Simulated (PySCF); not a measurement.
**Finite-field polarisability of F(2+) (fluorine, charge +2)**

[He] 2s2 2p3, high-spin 4S determinant. All numbers are calculated (PySCF 2.14, scalar relativity by spin-free X2C-1e, in aug-cc-pVTZ-DK). Frozen: 1s2. Energy changes in a uniform field (μhartree):

```csv
axis,F (au),HF,MP2,CCSD,CCSD(T)
x,0.013,-107.071,-103.044,-102.956,-102.957
x,0.026,-428.275,-412.187,-411.834,-411.838
```

(1) Derive α along x at CCSD(T) from the two fields.

(2) And the mean polarisability at each level?

Results:

(1) With ΔE = −αF²/2 − γF⁴/24, α = −(16 ΔE(F) − ΔE(2F))/(6F²) = 1.218 bohr³.

(2) HF 1.267, MP2 1.219, CCSD 1.218, CCSD(T) 1.218 bohr³.
